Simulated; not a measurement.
MoCp2(NMe) (C11H13MoN), relaxed as a singlet with RKS PBE-D4/def2-SVP, starting from the GFN2-xTB geometry. Force threshold 0.03 eV/Å.

In the def2 sets Mo takes a core potential; there is no spin–orbit coupling. The restricted singlet is unstable towards broken spin symmetry in Hartree–Fock (as tested in another run); at PBE-D4/def2-SVP this wasn't settled.

Start:

```xyz
26

Mo   -0.209   -0.063   -0.079
C     2.256   -0.660   -0.357
C     1.378   -1.193   -1.341
C     0.518   -2.112   -0.673
C     0.769   -2.013    0.725
C     1.889   -1.151    0.884
H     3.121   -0.044   -0.564
H     1.552   -1.160   -2.408
H    -0.084   -2.880   -1.155
H     0.405   -2.699    1.478
H     2.417   -0.987    1.814
C     0.878    1.539    1.570
C    -0.535    1.417    1.678
C    -1.088    1.943    0.476
C    -0.015    2.233   -0.413
C     1.191    2.025    0.312
H     1.580    1.366    2.375
H    -1.074    1.270    2.605
H    -2.126    2.238    0.333
H    -0.097    2.796   -1.332
H     2.178    2.295   -0.038
N    -1.767   -0.501   -0.690
C    -3.022   -0.842   -1.194
H    -3.061   -1.911   -1.447
H    -3.808   -0.637   -0.455
H    -3.245   -0.267   -2.104
```

| step | energy (eV) | largest force component (eV/Å) | SCF passes |
| --- | --- | --- | --- |
| 1 | -14940.3544 | 0.584 | 27 |
| 2 | -14940.7252 | 0.656 | 23 |
| 3 | -14940.7652 | 0.236 | 24 |
| 4 | -14940.7694 | 0.078 | 24 |
| 5 | -14940.7700 | 0.048 | 25 |
| 6 | -14940.7703 | 0.106 | 25 |
| 7 | -14940.7707 | 0.083 | 25 |
| 8 | -14940.7718 | 0.074 | 23 |
| 9 | -14940.7726 | 0.118 | 23 |
| 10 | -14940.7733 | 0.099 | 24 |
| 11 | -14940.7739 | 0.069 | 24 |
| 12 | -14940.7743 | 0.048 | 24 |
| 13 | -14940.7745 | 0.037 | 24 |
| 14 | -14940.7746 | 0.022 | 25 |

Force components are those of the run's own axes.

End:

```xyz
26

Mo   -0.145    0.012   -0.034
C     2.217   -0.706   -0.418
C     1.304   -1.231   -1.400
C     0.421   -2.121   -0.701
C     0.702   -2.052    0.704
C     1.852   -1.200    0.851
H     3.026    0.004   -0.622
H     1.373   -1.091   -2.484
H    -0.382   -2.711   -1.161
H     0.230   -2.642    1.498
H     2.330   -0.940    1.803
C     0.917    1.643    1.657
C    -0.521    1.525    1.728
C    -1.036    2.046    0.493
C     0.066    2.329   -0.385
C     1.270    2.126    0.387
H     1.616    1.337    2.445
H    -1.101    1.264    2.621
H    -2.095    2.152    0.239
H     0.010    2.787   -1.379
H     2.291    2.264    0.013
N    -1.719   -0.422   -0.642
C    -2.900   -0.972   -1.185
H    -2.749   -2.032   -1.511
H    -3.731   -0.971   -0.441
H    -3.245   -0.399   -2.076
```

By distances, no bond broke or formed. The bond that changes most is Mo1–C6, from 2.55 to 2.50 Å (atoms count from 1).

No frequencies were taken in this run, so the end may be a saddle point.

Hardware: 6 threads of Arm Neoverse V2 on a shared host. Wall time 53 s.
